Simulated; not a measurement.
Ru IV, configuration [Kr] 4d5.

Method: scalar-relativistic Kohn-Sham, SOGGA, spin-polarised, spherical densities, finite nucleus; open shells are filled with parallel spins first (spin-orbit coupling, left out, can overturn this in heavy ions); Fermi nuclear charge, rms radius 4.4809 fm; computed with a radial shooting solver on a logarithmic mesh with Libxc functionals.

Energy parts (hartree):
| part | energy |
|---|---|
| total | -4526.17217 |
| kinetic | 4680.34660 |
| electron-nucleus | -10869.39747 |
| Hartree | 1792.74304 |
| exchange-correlation | -129.86435 |

Orbitals (lengths in bohr, moments of r in powers of bohr; r(max) is where P^2 peaks):
[
 {"orbital": "1s down", "occ.": "1", "eigenvalue (hartree)": "-806.9566", "r(max)": "0.02173", "<r^4>": "5.918e-06", "<1/r>": "45.85"},
 {"orbital": "1s up", "occ.": "1", "eigenvalue (hartree)": "-806.9563", "r(max)": "0.02173", "<r^4>": "5.918e-06", "<1/r>": "45.85"},
 {"orbital": "2s up", "occ.": "1", "eigenvalue (hartree)": "-117.1505", "r(max)": "0.1230", "<r^4>": "0.001078", "<1/r>": "10.36"},
 {"orbital": "2s down", "occ.": "1", "eigenvalue (hartree)": "-117.1210", "r(max)": "0.1230", "<r^4>": "0.001078", "<1/r>": "10.36"},
 {"orbital": "2p up", "occ.": "3", "eigenvalue (hartree)": "-105.0774", "r(max)": "0.09826", "<r^4>": "0.0007717", "<1/r>": "10.05"},
 {"orbital": "2p down", "occ.": "3", "eigenvalue (hartree)": "-105.0550", "r(max)": "0.09825", "<r^4>": "0.0007714", "<1/r>": "10.05"},
 {"orbital": "3s up", "occ.": "1", "eigenvalue (hartree)": "-21.68572", "r(max)": "0.3618", "<r^4>": "0.05330", "<1/r>": "3.593"},
 {"orbital": "3s down", "occ.": "1", "eigenvalue (hartree)": "-21.66878", "r(max)": "0.3618", "<r^4>": "0.05316", "<1/r>": "3.593"},
 {"orbital": "3p up", "occ.": "3", "eigenvalue (hartree)": "-17.72012", "r(max)": "0.3549", "<r^4>": "0.05800", "<1/r>": "3.422"},
 {"orbital": "3p down", "occ.": "3", "eigenvalue (hartree)": "-17.70108", "r(max)": "0.3550", "<r^4>": "0.05777", "<1/r>": "3.422"},
 {"orbital": "3d up", "occ.": "5", "eigenvalue (hartree)": "-11.33653", "r(max)": "0.3008", "<r^4>": "0.05977", "<1/r>": "3.194"},
 {"orbital": "3d down", "occ.": "5", "eigenvalue (hartree)": "-11.30830", "r(max)": "0.3011", "<r^4>": "0.05933", "<1/r>": "3.195"},
 {"orbital": "4s up", "occ.": "1", "eigenvalue (hartree)": "-4.12659", "r(max)": "0.9139", "<r^4>": "2.013", "<1/r>": "1.351"},
 {"orbital": "4s down", "occ.": "1", "eigenvalue (hartree)": "-3.98682", "r(max)": "0.9094", "<r^4>": "1.976", "<1/r>": "1.362"},
 {"orbital": "4p up", "occ.": "3", "eigenvalue (hartree)": "-3.01637", "r(max)": "0.9803", "<r^4>": "3.075", "<1/r>": "1.213"},
 {"orbital": "4p down", "occ.": "3", "eigenvalue (hartree)": "-2.86742", "r(max)": "0.9744", "<r^4>": "3.042", "<1/r>": "1.222"},
 {"orbital": "4d up", "occ.": "5", "eigenvalue (hartree)": "-1.42571", "r(max)": "1.172", "<r^4>": "10.02", "<1/r>": "0.9209"},
 {"orbital": "4d down", "occ.": "0", "eigenvalue (hartree)": "-1.27069", "r(max)": "1.163", "<r^4>": "10.88", "<1/r>": "0.9177"},
 {"orbital": "5s up", "occ.": "0", "eigenvalue (hartree)": "-1.08063", "r(max)": "2.266", "<r^4>": "70.00", "<1/r>": "0.5231"},
 {"orbital": "5s down", "occ.": "0", "eigenvalue (hartree)": "-0.97742", "r(max)": "2.314", "<r^4>": "78.26", "<1/r>": "0.5056"},
 {"orbital": "5p up", "occ.": "0", "eigenvalue (hartree)": "-0.82469", "r(max)": "2.629", "<r^4>": "128.3", "<1/r>": "0.4474"}
]

The highest occupied level is 4d up at -38.796 eV. Summed over all electrons, <r^2> = 26.16 bohr^2, which gives a Langevin (diamagnetic) susceptibility term of -20.7 x 10^-6 cm^3/mol. The density falls to 0.001 e/bohr^3 at r = 3.20 bohr. The spin density at the nucleus is -4.578 e/bohr^3 (1s -0.083, 2s -1.428, 3s 0.455, 4s -3.521). The electron density at the nucleus is 1.123e+05 e/bohr^3 (large components only).

Cost: the calculation behind this took 0.26 s on one thread (processor not recorded).
